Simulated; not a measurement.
The numbers below are computed, except where a source is named.
All-electron atom: Th18+ in [Xe] 4f14 5d4. Level of theory: scalar-relativistic Kohn-Sham, exchange-only PBE, spin-unpolarised, spherical densities, point nucleus (a radial shooting solver on a logarithmic mesh with Libxc functionals).

Normalised radial functions P(r) = r R(r), r in bohr:

```
   r/bohr * 4f (the largest magnitude, 1.71, reaches the edge; | marks zero)
 0.001124 *
 0.001499 *
 0.001983 *
 0.002624 *
   0.0035 *
  0.00463 *
 0.006127 *
 0.008171 *
  0.01081 *
  0.01431 *
  0.01908 *
  0.02525 *
   0.0334 |*
  0.04455 | *
  0.05895 |   *
  0.07799 |       *
    0.104 |               *
   0.1376 |                           *
   0.1821 |                                         *
   0.2429 |                                                    *
   0.3214 |                                                      *
   0.4252 |                                             *
   0.5672 |                            *
   0.7504 |             *
   0.9929 |   *
    1.324 |*
    1.752 *
    2.318 *
    3.092 *
    4.091 *
```

4f: eigenvalue -678.13 eV, 0 radial nodes, <r> = 0.366 bohr, 90 % of the charge inside 0.567 bohr.

The calculation behind this took 0.11 s of wall time on one thread (processor not recorded).
